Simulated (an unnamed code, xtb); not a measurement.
Species: MoCl, charge 0, multiplicity 4. The spin state was set by rule; other spins were not relaxed. SMILES: [Cl][Mo]

Atoms: Mo1, Cl2. Bonds: Mo1-Cl2.

Optimised bond lengths (Å) and angles (degrees) at several levels: GFN1-xTB with xtb; GFN2-xTB with xtb; PBE0/def2-TZVP with the unnamed code. The PBE0 solution is unrestricted and strongly spin-contaminated (⟨S²⟩ = 4.73), so its bond length is not that of a pure quartet, and the quartet need not be the ground state.

```json
[
 {"coordinate": "Mo1-Cl2", "GFN1-xTB": "2.170", "GFN2-xTB": "2.131", "PBE0/def2-TZVP": "2.256"}
]
```
